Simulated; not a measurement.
Input (PBE/def2-TZVP):

Input:
```yaml
crystal:
  periodic: [false, false, false]
  atoms:
    - {symbol: Mo, position_ang: [-0.00000000, -0.00000000, -0.65522540]}
    - {symbol: Cl, position_ang: [0.00000000, 0.00000000, 1.61879217]}
basis:
  gaussian:
    orbitals: def2-TZVP
hamiltonian:
  xc: {name: PBE}
magnetization: {spin_polarized: true, initial_magnetization: 3}
relax: {f_tol: 0.003, max_steps: 100}
```

End of the output:

```
mean field evaluation 16: about -14372.6366 eV, gradient 6.9e-2 eV
mean field evaluation 32: about -14372.6882 eV, gradient 2.6e-5 eV
mean field evaluation 64: about -14372.1779 eV, gradient 3.3e0 eV
mean field evaluation 96: about -14371.0879 eV, gradient 6.9e0 eV
mean field evaluation 128: about -14372.2478 eV, gradient 4.6e-2 eV
mean field evaluation 160: about -14372.2927 eV, gradient 2.7e-1 eV
mean field evaluation 192: about -14372.6264 eV, gradient 1.2e0 eV
mean field evaluation 224: about -14371.8400 eV, gradient 7.4e0 eV
mean field evaluation 256: about -14371.9838 eV, gradient 1.8e0 eV
mean field evaluation 288: about -14372.5500 eV, gradient 3.2e-1 eV
mean field -14372.68817504 eV, -528.1865482749 hartree, gradient 2.9e-7 eV, S^2 4.705123; 19 other end points of the search recorded, 0 dependent functions left out
the calculation of the forces begins
reference -14372.68821385 eV, -528.1865497009 hartree; 17, 14 occupied and 60, 63 virtual orbitals, 564 factors
relax step   1: F+E_penalty+E_count = -14372.68817504 eV  Δ(F+E_penalty+E_count) = +0.000e0 eV  max|allowed force component| = 4.346e-1 eV/Å  Δτ_max = 0.0000 Å  (943 SCF iters, accepted)
these checks for a lower state are left out or cut short: starts, cluster_reference, orbital_swaps, neighbouring_geometries, increment
integrals: 0.02 GiB planned
564 factors; their error is unknown
mean field: 0.20 GiB planned
mean field -14372.69527548 eV, -528.1868092111 hartree, gradient 7.9e-6 eV, S^2 4.696783; 0 other end points of the search recorded, 0 dependent functions left out
the calculation of the forces begins
reference -14372.69531421 eV, -528.1868106344 hartree; 17, 14 occupied and 60, 63 virtual orbitals, 564 factors
relax step   2: F+E_penalty+E_count = -14372.69527548 eV  Δ(F+E_penalty+E_count) = -7.100e-3 eV  max|allowed force component| = 2.798e-2 eV/Å  Δτ_max = 0.0151 Å  (64 SCF iters, accepted)
these checks for a lower state are left out or cut short: starts, cluster_reference, orbital_swaps, neighbouring_geometries, increment
integrals: 0.02 GiB planned
564 factors; their error is unknown
mean field: 0.20 GiB planned
mean field -14372.69530252 eV, -528.1868102049 hartree, gradient 7.9e-6 eV, S^2 4.696190; 0 other end points of the search recorded, 0 dependent functions left out
the calculation of the forces begins
reference -14372.69534125 eV, -528.1868116280 hartree; 17, 14 occupied and 60, 63 virtual orbitals, 564 factors
relax step   3: F+E_penalty+E_count = -14372.69530252 eV  Δ(F+E_penalty+E_count) = -2.704e-5 eV  max|allowed force component| = 7.579e-4 eV/Å  Δτ_max = 0.0010 Å  (67 SCF iters, accepted)
integrals: 0.02 GiB planned
564 factors; their error is unknown
mean field: 0.20 GiB planned
mean field evaluation 320: about -14366.5321 eV, gradient 3.2e1 eV
mean field evaluation 352: about -14371.6309 eV, gradient 1.0e-4 eV
mean field evaluation 384: about -14372.2712 eV, gradient 2.3e0 eV
mean field evaluation 416: about -14371.8511 eV, gradient 1.3e-2 eV
mean field evaluation 448: about -14372.3434 eV, gradient 4.6e-1 eV
mean field -14372.69530252 eV, -528.1868102049 hartree, gradient 7.9e-6 eV, S^2 4.696190; 9 other end points of the search recorded, 0 dependent functions left out
the calculation of the forces begins
reference -14372.69534125 eV, -528.1868116280 hartree; 17, 14 occupied and 60, 63 virtual orbitals, 564 factors
Total energy: -14372.69534125 eV, -528.1868116280 hartree
Atom 0 at    -0.000000     0.000000    -0.639179 Å, force    -0.000001     0.000001    -0.000758 eV/Å
Atom 1 at     0.000000    -0.000000     1.602746 Å, force     0.000001    -0.000001     0.000758 eV/Å
Dipole moment:    -0.022855    -0.022730    -0.649530 e Å
```

The spin state, a quartet, was set by rule; other spins were not relaxed. It need not be the ground state: for Mo(I), d⁵, a sextet is expected to lie lower.

The determinant is spin-contaminated: <S^2> is 4.70 against 3.75 for a pure state. It also breaks the molecule's axial symmetry: the x and y components of the dipole are an artefact of this and would vanish in a symmetric state.
